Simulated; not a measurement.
Ac+, 88 electrons, occupied as [Rn] 7s2. Calculated with a radial shooting solver on a logarithmic mesh with Libxc functionals: Dirac Kohn-Sham, LDA (Slater exchange, Perdew-Wang correlation), spin-unpolarised, spherical densities, point nucleus.

Normalised radial functions P(r) = r R(r) (large component), r in bohr:

```
   r/bohr * 5d3/2, o 6s1/2 (the largest magnitude, 1.08, reaches the edge; | marks zero, & curves that meet)
 0.001462                             * o
 0.002343                             * o
 0.003787                             *  o
 0.006071                             *  o
 0.009811                             * o
  0.01573                             o*
  0.02542                          o  | *
  0.04075                        o    |    *
  0.06586                             o         *
   0.1056                             |     o   *
   0.1706                           * o
   0.2735             *      o        |
   0.4421                             *      o
   0.7087                             |        o                 *
    1.145          o                  |                      *
    1.836         o                   |     *
    2.968                        o    *
    4.758                             &
    7.689                             &
    12.33                             &
```

5d3/2: eigenvalue -90.593 eV, 2 radial nodes at r = 0.160, 0.445 bohr, <r> = 0.945 bohr, 90 % of the charge inside 1.38 bohr. 6s1/2: eigenvalue -47.665 eV, 5 radial nodes at r = 0.0163, 0.0667, 0.172, 0.380, 0.836 bohr, <r> = 1.60 bohr, 90 % of the charge inside 2.27 bohr.

The run behind this took 0.21 s of wall time on one thread (processor not recorded).
